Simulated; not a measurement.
`C[Si](C)(C)C#Cc1cc2sc(-c3cc4sc(-c5cc6sc(C#C[Si](C)(C)C)cc6s5)cc4s3)cc2s1`. The state is a singlet with charge 0. Geometry PBE-D4/def2-SVP, basis def2-SVP.

| run | HOMO (eV) | LUMO (eV) |
| --- | --- | --- |
| A | -5.03 | -2.84 |
| B | -5.37 | -2.52 |
| C | -4.79 | -3.04 |
| D | -4.59 | -2.96 |
| E | -6.23 | -1.58 |
| F | -4.76 | -3.13 |

HSE06 is defined as in plane-wave codes, on full-range PBE exchange. Single mean-field runs in def2-SVP are fitted with def2-universal-jkfit.

The runs used CAM-B3LYP, HSE06, LDA (SPW92), PBE, PBE0, r2SCAN. Estimate which is which.

A HSE06 (range-separated); B PBE0 (25 % exact exchange); C r2SCAN (0 % exact exchange); D PBE (0 % exact exchange); E CAM-B3LYP (range-separated); F LDA (SPW92) (0 % exact exchange). Exact exchange lowers occupied and raises empty levels; among semilocal functionals meta-GGAs tend to open the gap a little, and such runs are hard to tell apart. The gap grows from 1.63 eV (PBE) to 4.66 eV (CAM-B3LYP).

Run times: 6 timed runs behind this (inputs of 60 atoms) needed 6 to 14 s of wall time each (median 12 s), on one NVIDIA H100 GPU, with 2 threads of AMD EPYC 7R13. Of these: PBE-D4/def2-SVP single point, 13 s. The hosts and some GPUs were shared, so the times are rough. The program was a development build.
